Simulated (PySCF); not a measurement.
# Ions at one geometry of [Lr(CO)]3+

PySCF 2.14.0, RKS PBE0, Lr Stuttgart RSC 1997 with ECP60, C def2-SVP, O def2-SVP; non-relativistic Hamiltonian with scalar-relativistic core potentials where named; density fitting; no spin-orbit coupling; singlets restricted, open shells unrestricted. The geometry is relaxed for charge +3, singlet, vacuum:

```xyz
3

Lr    0.0000    0.0000   -0.3723
C     0.0000    0.0000    2.1048
O     0.0000    0.0000    3.2150
```

Energies count from the relaxed state; an electron taken off or put on is at rest in vacuum. Charges and spins are Mulliken's.

| state | energy (eV) | spin squared | charge on Lr1 (e) | spin on Lr1 (e) | dipole about the centre of mass (D) |
| --- | --- | --- | --- | --- | --- |
| charge +3, singlet, vacuum | 0.00 | 0.00 | 2.65 | 0.00 | 1.19 |
| charge +2, doublet, vacuum | -19.76 | 0.75 | 1.76 | 0.99 | 1.46 |

What does the state charge +4, doublet, vacuum give?

energy (eV) 32.74, spin squared 0.75, charge on Lr1 (e) 2.86, spin on Lr1 (e) -0.01, dipole about the centre of mass (D) 12.01.

With an electron taken off (doublet) the charges change, summed by element, by Lr +0.21 e, C +0.39 e, O +0.39 e. The vertical ionisation energy is 32.74 eV, against −ε(HOMO) = 29.50 eV of the relaxed state. The level lies 3.2 eV too high, as is usual for semilocal functionals and global hybrids, which keep a self-interaction error.

With an electron put on (doublet) the charges change, summed by element, by Lr -0.89 e, C -0.00 e, O -0.11 e. The vertical electron affinity is 19.76 eV, against −ε(LUMO) = 21.99 eV of the relaxed state.

Open shells may have lower solutions than those found.

No other spin state of this charge was computed.

Timing: 4 timed runs behind this (inputs of 3 atoms) took 4.1 to 36 s of wall time each, on 2 threads of Arm Neoverse V1. The hosts were shared with other jobs.
